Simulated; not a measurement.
Task: These are the eigenvalues of the occupied orbitals of an atom or ion with whole-number occupations (hartree). Calculated with a radial shooting solver on a logarithmic mesh with Libxc functionals: non-relativistic Kohn-Sham, TPSS, spin-polarised, spherical densities, point nucleus; meta-GGA in the generalised Kohn-Sham scheme.

1s up: -5059.271
1s down: -5058.499
2s up: -1188.517
2s down: -1187.335
2p up: -1171.472
2p down: -1170.026

Which element is it, and in what charge state? The configuration may be excited. Open shells, if any, are filled with parallel spins first.

Result: Z = 103, lawrencium, charge +94: Lr94+ in [He] 2s2 2p5. The list shows which subshells hold electrons but not how many an open one holds; the 1s level, -5059.3 hartree, gives Z - s = 100.6 by -(Z - s)^2/2, which with screening narrows Z to a few neighbours, and the depths of the outer levels then fix element, charge and occupations together.

Time and hardware: the run behind this took 0.05 s (wall time) on one thread (processor not recorded).
